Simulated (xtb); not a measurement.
Someone meant to run GFN2-xTB with ALPB(water) run with xtb 6.7.1 on C4H12Al2Br2, singlet, at a GFN2-xTB geometry (such geometries of metal compounds can be far from the true shape).

xtb was given this input:
```
$ xtb mol.xyz --gfn 2 --chrg 0 --uhf 0 --alpb water --json

# file mol.xyz
20

Al    3.28477309   -0.05894628   -0.01731322
Al   -3.28677552    0.05906046    0.02989830
Br    0.06011863    3.38832651   -0.00918454
C     4.49491970   -0.07569118    3.52799316
H     5.60522734   -1.76486952    3.97980929
H     2.95518457   -0.01249778    4.92253893
H     5.71700908    1.54135455    3.95424247
C     4.48252672   -0.08947849   -3.56621332
H     5.58825595   -1.78303236   -4.01333541
H     5.70533099    1.52329133   -4.00563153
H     2.93718860   -0.03133992   -4.95470571
Br   -0.06075604   -3.38806958   -0.00953369
C    -4.44179168    0.06855904    3.59371838
H    -5.61855991   -1.57454931    4.04767468
H    -5.58304955    1.73366617    4.05681828
H    -2.87774830    0.04760687    4.96239157
C    -4.53157606    0.09554121   -3.50286296
H    -5.78343447   -1.49969183   -3.92348997
H    -3.00431233    0.01138131   -4.91002166
H    -5.61722385    1.80462044   -3.94057066
```

It wrote (shortened):

```
 242     -8.4036676  0.294795E+01  0.402E+01    0.21       1.0  T
 243    -16.3567659 -0.795310E+01  0.878E+01    0.05       1.0  T
 244    -20.4801950 -0.412343E+01  0.196E+01    0.26       1.0  T
 245    -19.1188275  0.136137E+01  0.254E+01    0.02       1.0  T
 246    -18.2680060  0.850822E+00  0.418E+01    0.51       1.0  T
 247    -18.2930604 -0.250544E-01  0.126E+02    0.41       1.0  T
ERROR STOP

Error termination. Backtrace:
 248    -18.3631883 -0.701279E-01  0.119E+02    0.48       1.0  T
 249    -18.8370064 -0.473818E+00  0.707E+01    0.19       1.0  T
 250    -18.6214660  0.215540E+00  0.103E+02    0.63       1.0  T

   *** convergence criteria cannot be satisfied within 250 iterations ***

         #    Occupation            Energy/Eh            Energy/eV
      -------------------------------------------------------------
         1        2.0000          -67.5078081           -1836.9810
       ...           ...                  ...                  ...
        18        2.0000           -0.5357421             -14.5783
        19        2.0000           -0.5126906             -13.9510
        20        2.0000           -0.4972040             -13.5296
        21        2.0000           -0.4721086             -12.8467
        22        2.0000           -0.4611483             -12.5485
        23        2.0000           -0.4381131             -11.9217
        24        2.0000           -0.4374454             -11.9035 (HOMO)
        25        0.0000           -0.4143592             -11.2753 (LUMO)
        26                         -0.3998608             -10.8808
        27                         -0.3776417             -10.2762
        28                         -0.3701411             -10.0721
        29                         -0.3590703              -9.7708
       ...                                ...                  ...
        64                          0.9199000              25.0318
      -------------------------------------------------------------
                  HL-Gap            0.0230863 Eh            0.6282 eV
             Fermi-level           -0.4257112 Eh          -11.5842 eV

########################################################################
[ERROR] Program stopped due to fatal error
-3- Single point calculation terminated
-2- xtb_calculator_singlepoint: Electronic structure method terminated
-1- scf: Self consistent charge iterator did not converge
########################################################################

abnormal termination of xtb
```

Task: What went wrong, and how is it mended?

Result: Coordinates in bohr were typed where the program reads ångström. The run doesn't converge: `-1- scf: Self consistent charge iterator did not converge`. Mend: convert the coordinates to ångström or declare the unit.
```diff
-Al    3.28477309   -0.05894628   -0.01731322
-Al   -3.28677552    0.05906046    0.02989830
-Br    0.06011863    3.38832651   -0.00918454
-C     4.49491970   -0.07569118    3.52799316
-H     5.60522734   -1.76486952    3.97980929
-H     2.95518457   -0.01249778    4.92253893
-H     5.71700908    1.54135455    3.95424247
-C     4.48252672   -0.08947849   -3.56621332
-H     5.58825595   -1.78303236   -4.01333541
-H     5.70533099    1.52329133   -4.00563153
-H     2.93718860   -0.03133992   -4.95470571
-Br   -0.06075604   -3.38806958   -0.00953369
-C    -4.44179168    0.06855904    3.59371838
-H    -5.61855991   -1.57454931    4.04767468
-H    -5.58304955    1.73366617    4.05681828
-H    -2.87774830    0.04760687    4.96239157
-C    -4.53157606    0.09554121   -3.50286296
-H    -5.78343447   -1.49969183   -3.92348997
-H    -3.00431233    0.01138131   -4.91002166
-H    -5.61722385    1.80462044   -3.94057066
+Al     1.73822706    -0.03119303    -0.00916176
+Al    -1.73928670     0.03125345     0.01582150
+Br     0.03181341     1.79302517    -0.00486025
+C      2.37860907    -0.04005405     1.86693358
+H      2.96615857    -0.93392873     2.10602438
+H      1.56381633    -0.00661354     2.60489542
+H      3.02531092     0.81564970     2.09249500
+C      2.37205099    -0.04734998    -1.88715882
+H      2.95717770    -0.94354009    -2.12376564
+H      3.01913114     0.80609106    -2.11968892
+H      1.55429327    -0.01658437    -2.62191735
+Br    -0.03215071    -1.79288921    -0.00504501
+C     -2.35049493     0.03627988     1.90171387
+H     -2.97321386    -0.83321561     2.14193720
+H     -2.95442259     0.91741663     2.14677578
+H     -1.52283882     0.02519247     2.62598453
+C     -2.39800678     0.05055823    -1.85363525
+H     -3.06046172    -0.79360274    -2.07622148
+H     -1.58981362     0.00602273    -2.59827157
+H     -2.97250685     0.95496401    -2.08526019
```
The mended run converges to -25.11173 Eh.
